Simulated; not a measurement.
Someone proposes this structure and relaxes it. Zn(Et)2 (intended: SMILES C[CH2][Zn][CH2]C), torsions set: Zn1-C2-C3-H6 = 60 deg, Zn1-C9-C10-H13 = -60 deg.

```xyz
15

Zn    -0.1173     0.0299     0.2729
C      1.6001    -0.8482     1.0476
C      1.6637    -2.3431     0.7309
H      1.6455    -0.7207     2.1302
H      2.4950    -0.3698     0.6460
H      1.6647    -2.5205    -0.3438
H      0.8194    -2.8765     1.1641
H      2.5776    -2.7814     1.1391
C     -1.7916     0.8919    -0.6069
C     -1.5082     2.3086    -1.1082
H     -2.6224     0.9339     0.0991
H     -2.1364     0.2884    -1.4486
H     -1.1990     2.9631    -0.2940
H     -2.3867     2.7453    -1.5808
H     -0.7043     2.2989    -1.8479
```
Charge 0, spin multiplicity 1.

**Question.** What does the optimisation end at, by PBE0/def2-TZVP, restricted as run?

**Answer.** After 7 energy evaluations the energy has fallen by 0.194 eV and the intended bonds are there. The end point (C2): very flat minimum (lowest mode 6i cm⁻¹; its symmetry is not resolved). The set torsions now read 60, -60°.

Final geometry:
```xyz
15

Zn    -0.0889     0.0196     0.2030
C      1.4960    -0.8292     0.9829
C      1.6371    -2.3297     0.7254
H      1.4818    -0.6358     2.0619
H      2.3794    -0.3013     0.6049
H      1.6934    -2.5584    -0.3426
H      0.7909    -2.8952     1.1259
H      2.5415    -2.7419     1.1867
C     -1.6755     0.8694    -0.5724
C     -1.4771     2.2940    -1.0909
H     -2.4664     0.8557     0.1866
H     -2.0386     0.2252    -1.3818
H     -1.1537     2.9763    -0.2998
H     -2.3997     2.7097    -1.5114
H     -0.7201     2.3414    -1.8788
```

Bonds are judged by distance (1.2 times the sum of covalent radii, 1.32 for bridging hydrogen, 1.5 where pieces are held stiffly; atoms across a flat four-ring of two O, N, S or halogen bridges, and doubly bridged s-block atoms, are not joined).
